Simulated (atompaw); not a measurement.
**strontium (Sr): PAW (atompaw) pseudisation with PBEsol, scalar-relativistic reference atom.**

The input file (atompaw 4.2.0.5):

```
Sr 38
GGA-PBESOL scalarrelativistic loggrid 1500 logderivrange -5 5 251
5 5 4 0 0 0
5 0 1
5 1 0
4 2 0
0 0 0
c
c
c
v
v
c
c
v
v
c
v
2
3.00 2.55 2.00 2.45
n
n
y
0.5
n
custom rrkj gramschmidtortho besselshape
3 1 troulliermartins
1.60
3.00
1.85
2.20
3.00
3.00
PWSCFOUT
UPFDX 0.0125d0 UPFXMIN -7.d0 UPFZMESH 38.d0
END
```

Command:

```bash
atompaw < Sr.input > Sr.log
```

Resulting log (summary file):

```
[... start of the log left out ...]
   Valence                  :     -255.80197139303985

 PAW parameters:
       lmax =            2
         rc =    2.9997982665051386
        irc =         1115
   rc_shape =    2.5510205283641176
    rc_vloc =    2.0090788489114697
    rc_core =    2.4654567563122800
   Vloc: Norm-conserving Troullier-Martins with l= 3;e=   1.0000E+00
   Projector type: RRKJ pseudization + Gram-Schmidt ortho.
   Bessel compensation charge shape zeroed at   2.5510E+00

 Number of basis functions     6
 No.   n  nodes  l      Energy         Cp coeff         Occ
  1    4    3    0   -0.3470963E+01  0.1000000E+01  0.2000000E+01
  2    5    4    0   -0.6130885E+00  0.8998821E+00  0.1000000E+01
  3    4    2    1   -0.2139951E+01  0.1000000E+01  0.6000000E+01
  4    5    3    1   -0.3969707E+00 -0.6628182E-01  0.0000000E+00
  5    4    1    2   -0.4991537E+00  0.1000000E+01  0.0000000E+00
  6  999    2    2    0.5000000E+00 -0.6314225E+01  0.0000000E+00

 Eigenvalues of overlap operator (in the basis of projectors):
    1       -3.58169164E+02
    2        2.80816915E-01
    3        5.62582593E-01
    4        6.89175185E-01
    5        3.71394376E+00
    6        6.51571485E+01

The overlap operator has at least one negative eigenvalue!
It might be not positive definite...
Program is stopping.
This probably means that your projectors are too similar
or that your PAW basis is incomplete.
Advice: try to change your input parameters (f.i. : reference energies).
```

The run stopped because the overlap operator built from these waves and projectors is not positive definite.

The run took about 4 s on one core of a shared server CPU.
